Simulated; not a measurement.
Consider the redistribution: `CC(C)OB(O)Cl` + `C[CH]([AlH2])[SiH2]Cl` → `C[CH]([AlH2])B(O)Cl` + `CC(C)O[SiH2]Cl`.

Isolated molecules relaxed with PBE0-D4/def2-TZVP; ΔE leaves out vibrations. CCSD(T)/CBS adds triple-zeta CCSD(T) − MP2 to the extrapolated MP2 energy (def2 sets, frozen cores). DFT in def2-TZVPP. B3LYP here is the variant with VWN-RPA as its local correlation; programs differ in this. One conformer a species, not always the lowest. Close contacts that the SMILES don't draw, and that count in the energies: Cl···Al 2.56 Å in `C[CH]([AlH2])[SiH2]Cl`; Cl···Al 2.56 Å in `C[CH]([AlH2])B(O)Cl`.

**Question.** Is it downhill or uphill in electronic energy at CCSD(T)/CBS, and by how much? (Estimate.)

**Answer.** The calculation gave: Uphill: ΔE = +17.2 kJ/mol.

**Question.** What do these levels give: r2SCAN-D4, PBE0-D4, ωB97M-V, PBE, B3LYP, HF/def2-TZVPP, CCSD/def2-TZVPP, CCSD(T)/def2-TZVPP, HF/def2-QZVPP, SCS-MP2/def2-QZVPP, HF/CBS(def2), CCSD/CBS(def2)? (Estimate.)

**Answer.** The program gave: r2SCAN-D4 15.3, PBE0-D4 20.2, ωB97M-V 18.9, PBE 17.5, B3LYP 14.9, HF/def2-TZVPP 16.1, CCSD/def2-TZVPP 19.0, CCSD(T)/def2-TZVPP 19.0, HF/def2-QZVPP 15.2, SCS-MP2/def2-QZVPP 15.0, HF/CBS(def2) 15.0, CCSD/CBS(def2) 17.2 kJ/mol.

Largest T1 diagnostic among the species: 0.012.

Wall times of runs on species here: PBE0-D4/def2-TZVP relaxation (4 runs), 26 s to 2.9 min each. They ran on 2 to 4 threads of AMD EPYC 7R13 or Arm Neoverse V2, plus one NVIDIA H100 GPU for 3 of the runs. Shared hosts and GPUs; development build.
